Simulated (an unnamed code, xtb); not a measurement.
PBE against PBE0 for C3H9Ga (SMILES C[CH](C)[GaH2]), multiplicity 1. Each level is taken at its own relaxed geometries (xtb for GFN2-xTB; the unnamed code for the rest; where no basis is named, def2-TZVP; DFT functionals carry a dispersion term only where D3 is named).

The structure compared is the lowest at PBE0 among those that both levels reach and that pass the checks made (modes over 15 cm⁻¹, clear bonding, no singlet with degenerate open orbitals and, where defined, T1 under 0.022 for singlets or 0.03 for open shells and <S²> within 0.1 of the pure value). Its geometry at PBE0:

```xyz
13

C     -0.1600     0.8698    -1.1780
C     -0.3409    -0.1702    -0.0768
C      0.6923    -1.2879    -0.1778
Ga    -0.4415     0.6317     1.7394
H     -0.9218     1.6523    -1.1370
H     -0.2118     0.4080    -2.1713
H      0.8151     1.3626    -1.1086
H     -1.3376    -0.6219    -0.2017
H      0.6515    -1.7776    -1.1582
H      0.5440    -2.0582     0.5831
H      1.7109    -0.9051    -0.0576
H     -0.9551     2.1103     1.9342
H     -0.0450    -0.2139     3.0105
```
Charge 0, spin multiplicity 1.

```json
[
 {"quantity": "mean C–C bond (Å)", "GFN2-xTB": "1.531", "PBE": "1.534", "PBE0": "1.525", "PBE − PBE0": "+0.009"},
 {"quantity": "mean C–Ga bond (Å)", "GFN2-xTB": "2.060", "PBE": "2.003", "PBE0": "1.988", "PBE − PBE0": "+0.015"},
 {"quantity": "mean C–H bond (Å)", "GFN2-xTB": "1.093", "PBE": "1.103", "PBE0": "1.096", "PBE − PBE0": "+0.007"},
 {"quantity": "mean Ga–H bond (Å)", "GFN2-xTB": "1.594", "PBE": "1.587", "PBE0": "1.577", "PBE − PBE0": "+0.010"},
 {"quantity": "highest mode (cm⁻¹)", "GFN2-xTB": "2990", "PBE": "3029", "PBE0": "3111", "PBE − PBE0": "-82"},
 {"quantity": "harmonic zero-point energy (kcal/mol)", "GFN2-xTB": "63.10", "PBE": "64.14", "PBE0": "66.16", "PBE − PBE0": "-2.02"}
]
```

The ab initio and DFT runs are restricted. Only some starts were tried; other isomers or loose complexes may lie lower. Modes are matched by rank, not by symmetry. 

PBE0 is itself an approximate functional, so these are differences between two approximations. Differences are taken before rounding.
The multiplicity was held at 1; other spin states were not compared, and one may lie lower.
Bonds are judged by distance (1.2 times the sum of covalent radii, 1.32 for bridging hydrogen, 1.5 where pieces are held stiffly; atoms across a flat four-ring of two O, N, S or halogen bridges, and doubly bridged s-block atoms, are not joined).
